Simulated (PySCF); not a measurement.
A species of formula C5H8Si has this rotational fingerprint, computed with CAM-B3LYP/def2-SVPD in PySCF (dipole) on a GFN2-xTB geometry, gas phase:

```
Rotational constants : A = 5482, B = 2411, C = 1949 MHz
Dipole components    : |μa| = 0.29 D, |μb| = 0.00 D, |μc| = 0.41 D
Inertial defect      : -42.46 u·Å²
κ                    : -0.74
```

Question: Which structure is it? (One computed conformer of each.)
A. `C(C=C)#C[SiH2]C`
B. `C[SiH]1C=CC=C1`

Answer: B. It is C[SiH]1C=CC=C1, an asymmetric top, point group Cs. The candidates at the same level (rigid rotor, commonest isotopes):

| SMILES | A (MHz) | B (MHz) | C (MHz) | μa (D) | μb (D) | μc (D) | Δ (u·Å²) | point group | rotor |
| --- | --- | --- | --- | --- | --- | --- | --- | --- | --- |
| C=CC#C[SiH2]C | 9147 | 1009 | 961.9 | 0.43 | 0.60 | 0.07 | -30.82 | C1 | near-prolate asymmetric top |
| C[SiH]1C=CC=C1 | 5482 | 2411 | 1949 | 0.29 | 0.00 | 0.41 | -42.46 | Cs | asymmetric top |

`C=CC#C[SiH2]C` has A 67 % too high. In the right answer the mirror of this Cs structure is the ac plane, so μb vanishes by symmetry. No structure here is proved a minimum.

Cost: of two timed runs behind this (TDDFT CAM-B3LYP/def2-SVPD; inputs of 14 atoms), the shorter took 45 s of wall time and the longer 73 s, on one thread of Intel Xeon at 2.5 GHz (where recorded). Some hosts were shared with other jobs.
